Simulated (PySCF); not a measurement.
Partial charges of `OCc1ccco1`

C5H6O2.
Atom-mapped SMILES: `[OH:1][CH2:2][c:3]1[cH:4][cH:5][cH:6][o:7]1` (hydrogens: H8 on O1; H9, H10 on C2; H11 on C4; H12 on C5; H13 on C6)

Structure used (PBE0-D3(BJ)/def2-TZVP), in Å, numbered top down from 1:
```xyz
13
C5H6O2 angstrom
O     -2.4057    0.1107   -0.8673
C     -1.6989   -0.2207    0.3129
C     -0.2287   -0.1173    0.1699
C      0.7806   -1.0209    0.1238
C      1.9846   -0.2772   -0.0602
C      1.6141    1.0224   -0.1166
O      0.2741    1.1381    0.0247
H     -2.1557    1.0037   -1.1195
H     -2.0331    0.4050    1.1521
H     -1.9537   -1.2546    0.5472
H      0.6766   -2.0911    0.2067
H      2.9890   -0.6605   -0.1410
H      2.1589    1.9428   -0.2450
```

Density: PBE0/pcSseg-2 (PySCF); schemes: Mulliken, IAO, Hirshfeld and ESP-fitted. Geometry: PBE0-D3(BJ)/def2-TZVP, one conformer, isolated molecule.

**Question.** Give the atomic charges in each scheme.

**Answer.** In e:

```csv
atom,environment,Mulliken,IAO,Hirshfeld,ESP-fitted
O1,alcohol oxygen,-0.401,-0.566,-0.234,-0.550
C2,carbinol carbon (C–OH),+0.231,-0.069,-0.013,+0.010
C3,substituted aromatic carbon,+0.292,+0.149,+0.047,+0.113
C4,aromatic CH carbon,-0.211,-0.225,-0.087,-0.230
C5,aromatic CH carbon,-0.017,-0.224,-0.090,-0.197
C6,aromatic CH next to a ring oxygen,+0.116,+0.005,+0.003,-0.122
O7,furan-type oxygen,-0.356,-0.254,-0.074,-0.117
H8,hydroxyl hydrogen,+0.196,+0.363,+0.159,+0.388
H9,methylene hydrogen,+0.026,+0.139,+0.043,+0.058
H10,methylene hydrogen,+0.031,+0.168,+0.058,+0.131
H11,aromatic hydrogen,+0.025,+0.168,+0.061,+0.167
H12,aromatic hydrogen,+0.032,+0.170,+0.061,+0.171
H13,aromatic hydrogen,+0.035,+0.175,+0.066,+0.178
```

Mean size of the charges over all atoms: IAO 0.206 e, ESP-fitted 0.187 e, Mulliken 0.151 e, Hirshfeld 0.077 e. Each set sums to the total charge, 0, to within 0.001 e. The ESP scheme fits charges at the nuclei, held to the total charge, to the electrostatic potential on points at 1.4 to 2.0 times the van der Waals radii.

Lowest charge. All schemes agree: Mulliken O1 (-0.401); IAO O1 (-0.566); Hirshfeld O1 (-0.234); ESP-fitted O1 (-0.550).

Highest charge. The schemes don't all agree: Mulliken C3 (+0.292); IAO H8 (+0.363); Hirshfeld H8 (+0.159); ESP-fitted H8 (+0.388).

**Question.** Sum the charges by element.

**Answer.** 
```csv
element,atoms,Mulliken,IAO,Hirshfeld,ESP-fitted
O,2,-0.756,-0.820,-0.308,-0.667
C,5,+0.410,-0.363,-0.140,-0.426
H,6,+0.346,+1.183,+0.448,+1.093
```

**Question.** How closely do the schemes follow one another over all atoms?

**Answer.** Correlation coefficient and root-mean-square difference: IAO with Hirshfeld 0.99, 0.150 e; Hirshfeld with ESP-fitted 0.98, 0.138 e; IAO with ESP-fitted 0.97, 0.063 e; Mulliken with IAO 0.77, 0.157 e; Mulliken with Hirshfeld 0.76, 0.143 e; Mulliken with ESP-fitted 0.71, 0.166 e.

Cost: the PBE0/pcSseg-2 NMR shielding run behind this (13 atoms in its input) took 90 s of wall time on one thread of Arm Neoverse N1, with a peak memory of 1.4 GiB. The host was shared, so the time is rough.
